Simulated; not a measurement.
Correlation energies from several functionals, in hartree. Species: Tc2+ [Kr] 4d5; K [Ar] 4s1; P4+ [Ne] 3s1; Cd [Kr] 4d10 5s2; Cn [Rn] 5f14 6d10 7s2. Method: non-relativistic Kohn-Sham, LDA (Slater exchange, Perdew-Wang correlation), spin-polarised, spherical densities, point nucleus; computed with a radial shooting solver on a logarithmic mesh with Libxc functionals. Every spin shell is full or empty, so the densities are truly spherical. Functionals are evaluated on that one density, not self-consistently.

| functional | Tc2+ | K | P4+ | Cd | Cn |
|---|---|---|---|---|---|
| PW92 | -3.8591 | -1.4887 | -0.93605 | -4.5507 | -12.205 |
| PZ | -3.8511 | -1.4861 | -0.93317 | -4.5489 | -12.223 |
| Wigner | -2.0910 | -0.94794 | -0.55049 | -2.5603 | -6.0873 |
| Chachiyo | -3.8023 | -1.4626 | -0.92057 | -4.4895 | -12.085 |
| PBE | -2.1057 | -0.72985 | -0.40661 | -2.5332 | -7.4196 |
| LYP | -2.0265 | -0.78206 | -0.46529 | -2.4253 | -6.2583 |
| P86 | -2.3843 | -0.83301 | -0.46320 | -2.8738 | -8.2934 |
| PW91 | -2.2828 | -0.79840 | -0.45472 | -2.7364 | -7.9240 |
| TPSS | -2.1058 | -0.73259 | -0.40809 | -2.5359 | -7.4146 |
| SCAN | -2.0990 | -0.72315 | -0.40555 | -2.5409 | -7.4783 |
| r2SCAN | -2.1140 | -0.73016 | -0.40941 | -2.5564 | -7.4781 |

Cost: 5 timed runs behind this took 0.25 to 0.72 s of wall time each (median 0.39 s), on one thread (processor not recorded).
